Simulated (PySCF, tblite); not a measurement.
Isomers of [C5H6NO2S]- (charge -1), one GFN2-xTB conformer each. Single-point energies are computed at PBE0/pcSseg-1 (PySCF, gas phase, no added dispersion term), electronic only.

```csv
SMILES,GFN2-xTB relative energy (kcal/mol)
[O-]c1cnc(CCO)s1,0.0
COCc1ncc([O-])s1,7.4
C/N=C/C(=C/[S-])C(=O)O,12.3
C/N=C/C(=C\[S-])C(=O)O,10.9
```

Conformers: `[O-:1][c:2]1[cH:3][n:4][c:5]([CH2:6][CH2:7][OH:8])[s:9]1` (charge -1) with N4–C5–C6–C7 45°, C5–C6–C7–O8 -60°, C6–C7–O8–H 42°; `[CH3:1][O:2][CH2:3][c:4]1[n:5][cH:6][c:7]([O-:8])[s:9]1` (charge -1) with C1–O2–C3–C4 57°, O2–C3–C4–N5 84°; `[CH3:1]/[N:2]=[CH:3]/[C:4](=[CH:5]/[S-:6])[C:7](=[O:8])[OH:9]` (charge -1) with N2–C3–C4–C5 0°, C3–C4–C7–O8 -2°, C4–C7–O9–H 180°; `[CH3:1]/[N:2]=[CH:3]/[C:4](=[CH:5]\[S-:6])[C:7](=[O:8])[OH:9]` (charge -1) with N2–C3–C4–C5 180°, C3–C4–C7–O8 180°, C4–C7–O9–H 180°.

Question: What does PBE0/pcSseg-1 give for the same structures?

Answer: 
```
                SMILES  PBE0/pcSseg-1 E (Eh)  PBE0/pcSseg-1 (kcal/mol)  GFN2-xTB (kcal/mol)  point group
C/N=C/C(=C\[S-])C(=O)O            -796.94145                       0.0                 10.9           Cs
      [O-]c1cnc(CCO)s1            -796.94140                       0.0                  0.0           C1
C/N=C/C(=C/[S-])C(=O)O            -796.93829                       2.0                 12.3      near Cs
      COCc1ncc([O-])s1            -796.91452                      16.9                  7.4           C1
```

GFN2-xTB puts [O-]c1cnc(CCO)s1 lowest instead; measured from each level's own lowest isomer, the values differ by up to 10.9 kcal/mol (C/N=C/C(=C\[S-])C(=O)O: 10.9 against 0.0). As drawn, the lowest has an O–H bond, which the highest lacks. Neighbours under 5.0 kcal/mol apart (C/N=C/C(=C\[S-])C(=O)O and [O-]c1cnc(CCO)s1; [O-]c1cnc(CCO)s1 and C/N=C/C(=C/[S-])C(=O)O) can change places with a better method, another conformer or zero-point energy. C/N=C/C(=C\[S-])C(=O)O and C/N=C/C(=C/[S-])C(=O)O are stereoisomers, 2.0 kcal/mol apart in the conformers taken.

Question: What happens when harmonic zero-point energies from GFN2-xTB frequencies are added?

Answer: 
```csv
SMILES,ZPE (kcal/mol),electronic (kcal/mol),with ZPE (kcal/mol)
C/N=C/C(=C\[S-])C(=O)O,64.5,0.0,0.0
[O-]c1cnc(CCO)s1,65.8,0.0,1.4
C/N=C/C(=C/[S-])C(=O)O,64.5,2.0,2.0
COCc1ncc([O-])s1,65.3,16.9,17.7
```

The zero-point energies span 1.3 kcal/mol. The order is unchanged.

Question: As an exercise, what shares would exp(−E/RT) give at 1000 K from these electronic energies alone (no entropy, no degeneracies)?

Answer: RT = 1.987 kcal/mol: C/N=C/C(=C\[S-])C(=O)O 42.4 %, [O-]c1cnc(CCO)s1 41.9 %, C/N=C/C(=C/[S-])C(=O)O 15.7 %, COCc1ncc([O-])s1 under 0.1 %.

Wall times with 15 atoms in the input: PBE0/pcSseg-1 NMR shielding in PySCF (4 runs), 34 to 67 s each. They ran on one thread of Arm Neoverse N1 or Arm Neoverse V1. The hosts were shared with other jobs, which can slow a run.
